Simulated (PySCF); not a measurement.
Calculation: PySCF 2.14.0 with B3LYP-D3(BJ)/def2-TZVP // PBE0-D4/def2-SVP. Gas-phase values, no solvent. One relaxed conformer stands for a flexible species; it need not be the lowest. B3LYP has the VWN-RPA correlation part, as in Gaussian. Delta-SCF ions had no search for a lower state. Excitations are Tamm–Dancoff values on a coarser integration grid. The basis has no diffuse functions, so Rydberg states are missing or too high.

Reference species: [In(H)3(NH3)] (neutral, multiplicity 1).

| Item | Value |
|---|---|
| S1 oscillator strength | 0.002 |
| vertical ionisation energy (Delta-SCF) | 9.54 eV |
| S1–T1 gap (TDA) | 0.20 eV |
| T1 excitation (TDA) | 5.18 eV |

Changed species: [In(H)3(O(CH3)2)] (adduct with O(CH3)2; the reference has adduct with NH3).

Problem. Predict the effect on the S1 oscillator strength, vertical ionisation energy (Delta-SCF), S1–T1 gap (TDA) and T1 excitation (TDA).

Solution. the S1 oscillator strength hardly moves; the vertical ionisation energy (Delta-SCF) falls by 0.04 eV, to 9.50 eV; the S1–T1 gap (TDA) increases by 0.16 eV, to 0.36 eV; the T1 excitation (TDA) rises by 0.08 eV, to 5.26 eV.
